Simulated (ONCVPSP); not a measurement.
# PBE ONCV dataset for lead, scalar-relativistic all-electron reference.

Pb (Z = 82), optimised norm-conserving Vanderbilt (ONCV), made with ONCVPSP 4.0.1 (PBE, scalar-relativistic). Core [Kr] 4d10 4f14, reference 5s2 5p6 5d10 6s2 6p1 (charge +1). Waves: 5s+6s: rc 1.50 bohr, ncon 3, nbas 8, qcut 9.3 1/bohr, 2 projectors; 5p+6p: rc 1.55 bohr, ncon 4, nbas 8, qcut 8.3 1/bohr, 2 projectors; 5d: rc 1.30 bohr, ncon 4, nbas 8, qcut 7.8 1/bohr, 2 projectors, debl 3.9 Ha. Local part: polynomial inside 0.95 bohr (lpopt 3, dvloc0 2 Ha). Core correction: Teter function fitted to the true core (icmod 2), fcfact 0.5.

All-electron outer shells of the reference configuration (PBE, scalar-relativistic, ld1.x):

```
shell  level (eV)  outermost node (bohr)  outermost maximum (bohr)
   4d     -409.80                   0.19                      0.39
   5s     -151.86                   0.45                      0.79
   4f     -140.60                      –                      0.35
   5p      -93.54                   0.49                      0.88
   5d      -28.85                   0.52                      1.07
   6s      -19.23                   1.01                      1.95
   6p       -9.86                   1.18                      2.50
```

(1) Estimate the cutoffs (Ha) at which the residual kinetic energy of the hardest occupied pseudo-wave falls to 1 and 0.1 mHa per electron.

(2) Does the potential have ghost states?

(3) Tests: 5s2 5p6 5d10 6s2 6p2; 5s2 5p6 5d10 6s2 6p0; 5s2 5p6 5d10 6s1 6p0; 5s2 5p6 5d9 6s2 6p2. Which has the largest error in its energy relative to the reference configuration, and how large is it?

Results:

(1) 29 Ha and 34 Ha.

(2) No bound ghost flagged; GHOST(+) flagged for s at 186.8 eV.

(3) 5s2 5p6 5d10 6s1 6p0, with -23 meV (all-electron minus pseudo) on +45.86 eV.

The ONCVPSP run behind this took 5 s of wall time on one thread (processor not recorded).
